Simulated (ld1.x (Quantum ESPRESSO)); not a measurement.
Plane-wave convergence, TM potential for uranium (U)

uranium (U), norm-conserving Troullier–Martins (Kleinman–Bylander form), made with ld1.x (Quantum ESPRESSO) 7.5 (LDA (PZ), scalar-relativistic). Core [Rn], reference 5f3 6d0 7s0 7p0 (charge +3). Waves: 7s (bound, empty): rc 2.65 bohr; 7p (bound, empty): rc 3.55 bohr; 5f (bound): rc 1.40 bohr; 6d (bound, empty): rc 3.65 bohr. Local part: the d channel. Core correction: a·sin(br)/r model core inside 1.05 bohr.

The pseudo-atom Hamiltonian at the reference potential is diagonalised in spherical Bessel functions j_l(qr) that vanish at 20 bohr, with q² up to the cutoff. All-electron valence levels (Ry): 7s -1.6133, 7p -1.1634, 5f -1.9080, 6d -1.6503.

**Question.** How do the lowest levels (Ry) of each channel move with the cutoff, and are there ghosts?

**Answer.**

```tsv
cutoff (Ry)	s #1	s #2	s #3	p #1	p #2	f #1	d #1	d #2	Σ f·Δε (mRy)
8	-2.0200	-1.5964	-0.7405	-1.1625	-0.9904	-0.7745	-1.6430	-0.7070	3400.1
18	-2.0730	-1.6117	-0.7422	-1.1633	-1.0473	-0.8201	-1.6502	-0.7112	3263.4
40	-2.0756	-1.6131	-0.7425	-1.1634	-1.0474	-1.1481	-1.6503	-0.7113	2279.4
60	-2.0759	-1.6133	-0.7425	-1.1634	-1.0474	-1.6635	-1.6503	-0.7113	733.2
110	-2.0760	-1.6133	-0.7425	-1.1634	-1.0474	-1.9063	-1.6503	-0.7113	4.8
180	-2.0760	-1.6133	-0.7425	-1.1634	-1.0474	-1.9079	-1.6503	-0.7113	0.1
400	-2.0760	-1.6133	-0.7425	-1.1634	-1.0474	-1.9079	-1.6503	-0.7113	0.0
```

Result: ghost states, extra bound levels that the all-electron valence spectrum of the same l lacks: s at -28.2 eV, p at -14.3 eV (a true bound ghost makes a file unfit for plane-wave use); 10 mRy is reached at 110 Ry and 1 mRy at 140 Ry.

4 of 9 tests not solved or not reliable.

Cost: the calculation behind this took 6.6 s on one thread (processor not recorded).
